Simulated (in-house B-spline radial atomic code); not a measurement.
# Solving the quasi-particle equation for 6s up of the astatine ion At⁶⁺

Configuration [Xe] 4f14 5d10 6s1, highest spin, start PBE; correlation leaves out the 4 deepest shells. Computed with an all-electron radial atomic-structure program (B-spline basis): all electrons, scalar-relativistic (spin-free one-electron X2C), finite nucleus, each spin shell either full or empty, empty states to l = 9 with an (l + 1/2)⁻⁴ tail; G0W0 by contour deformation at full frequency.

At the mean-field level ε = -81.832 eV the matrix elements are Σx = -23.406 eV, v_xc = -19.662 eV and Σc(ε) = -2.617 eV, and the slope of the correlation self-energy is dΣc/dω = -0.0309. The quasi-particle energy solves E = ε + Σx − v_xc + Σc(E).

(1) What does the linearised equation give?

(2) How does that compare with the full solution and with static screening?

## Answers

(1) Z = 1/(1 − dΣc/dω) = 1/1.0309 = 0.9700. The first-order shift is Σx − v_xc + Σc(ε) = -23.406 − (-19.662) + (-2.617) = -6.361 eV, so E ≈ ε + Z × shift = -81.832 + 0.9700 × (-6.361) = -88.002 eV.

(2) Solving the equation at full frequency dependence gives E = -88.011 eV, where Σc = -2.435 eV and the weight is 0.972; the linearised value is off by 9 meV. Leaving Z out would give -88.193 eV. Static COHSEX puts -4.393 eV in place of Σc and gives -89.969 eV, 1.96 eV deeper.

The run behind this took 17 s on one thread of Arm Neoverse N1. The host was shared, so the time is rough.
